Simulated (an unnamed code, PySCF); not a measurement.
Input for PySCF:
```python
from pyscf import gto, scf, dft

mol = gto.M(
    atom='''
C    -2.685538    0.327472    0.074891
C    -1.407927    0.385069   -0.626754
C    -0.442598   -0.672735   -0.609715
C     0.201686    0.235090    0.503844
C     1.678578    0.520590    0.206641
C     2.516767   -0.746113    0.310227
H    -2.708402   -0.418076    0.866744
H    -3.418940    0.020979   -0.682035
H    -3.022973    1.294269    0.444776
H    -1.250557    1.211060   -1.313219
H     0.201879   -0.770171   -1.475906
H    -0.768642   -1.635426   -0.232993
H     0.051037   -0.264515    1.461451
H    -0.290437    1.223694    0.607116
H     1.787640    0.964506   -0.783639
H     2.034034    1.249824    0.936905
H     2.234656   -1.484165   -0.435311
H     2.422710   -1.193132    1.296313
H     3.562188   -0.495088    0.154993
''',
    basis='sto-3g',
    charge=1,
    spin=0,
    verbose=4,
)

mf = dft.RKS(mol)
mf.xc = 'revpbe'
mf.grids.atom_grid = (99, 590)
mf.grids.prune = None
mf.kernel()
```

Question: Give the equivalent unnamed-code input.

Answer: Several could match; the one computed here: 
Unnamed-code input:
```yaml
crystal:
  periodic: [false, false, false]
  atoms:
    - {symbol: C, position_ang: [-2.68553839, 0.32747214, 0.07489100]}
    - {symbol: C, position_ang: [-1.40792700, 0.38506938, -0.62675401]}
    - {symbol: C, position_ang: [-0.44259839, -0.67273470, -0.60971474]}
    - {symbol: C, position_ang: [0.20168605, 0.23508956, 0.50384375]}
    - {symbol: C, position_ang: [1.67857842, 0.52058965, 0.20664098]}
    - {symbol: C, position_ang: [2.51676723, -0.74611260, 0.31022722]}
    - {symbol: H, position_ang: [-2.70840184, -0.41807609, 0.86674351]}
    - {symbol: H, position_ang: [-3.41894016, 0.02097921, -0.68203468]}
    - {symbol: H, position_ang: [-3.02297345, 1.29426897, 0.44477559]}
    - {symbol: H, position_ang: [-1.25055698, 1.21106013, -1.31321881]}
    - {symbol: H, position_ang: [0.20187877, -0.77017089, -1.47590578]}
    - {symbol: H, position_ang: [-0.76864188, -1.63542649, -0.23299254]}
    - {symbol: H, position_ang: [0.05103654, -0.26451498, 1.46145091]}
    - {symbol: H, position_ang: [-0.29043690, 1.22369428, 0.60711620]}
    - {symbol: H, position_ang: [1.78764034, 0.96450619, -0.78363911]}
    - {symbol: H, position_ang: [2.03403421, 1.24982363, 0.93690453]}
    - {symbol: H, position_ang: [2.23465583, -1.48416489, -0.43531127]}
    - {symbol: H, position_ang: [2.42270983, -1.19313211, 1.29631335]}
    - {symbol: H, position_ang: [3.56218835, -0.49508757, 0.15499300]}
basis:
  gaussian:
    orbitals: STO-3G
hamiltonian:
  xc: revpbe
total_charge: 1
accuracy: high
```

Both were run: PySCF gave -233.314375 Eh and the unnamed code -233.314374 Eh, 0.001 mEh apart.
